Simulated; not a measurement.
The numbers below are computed, except where a source is named.
All-electron atom: neutral potassium in [Ne] 3s2 3p4 4s1 5s2 (not the ground configuration).

Level of theory: scalar-relativistic Kohn-Sham, PBEsol, spin-unpolarised, spherical densities, point nucleus (a radial shooting solver on a logarithmic mesh with Libxc functionals).

Energy parts (eV):
total: -16307.715
kinetic: 16404.593
electron-nucleus: -38476.889
Hartree: 6627.194
exchange-correlation: -862.614

Orbitals (lengths in bohr, moments of r in powers of bohr):
| orbital | occ. | eigenvalue (eV) | <1/r> |
|---|---|---|---|
| 1s | 2 | -3543.245 | 18.70 |
| 2s | 2 | -377.5873 | 3.799 |
| 2p | 6 | -304.7918 | 3.704 |
| 3s | 2 | -55.1478 | 1.155 |
| 3p | 4 | -37.7136 | 1.041 |
| 4s | 1 | -9.1417 | 0.4029 |
| 4p | 0 | -5.5452 | 0.3333 |
| 5s | 2 | -2.0340 | 0.1642 |

The highest occupied level is 5s at -2.034 eV. The configuration is held as typed, so some empty levels lie below it. Summed over all electrons, <r^2> = 162.5 bohr^2, which gives a Langevin (diamagnetic) susceptibility term of -129 x 10^-6 cm^3/mol. The density falls to 0.001 e/bohr^3 at r = 4.18 bohr.

Time and hardware: the calculation behind this took 0.13 s of wall time on one thread of Arm Neoverse N1. The host was shared with other jobs, which can slow a run.
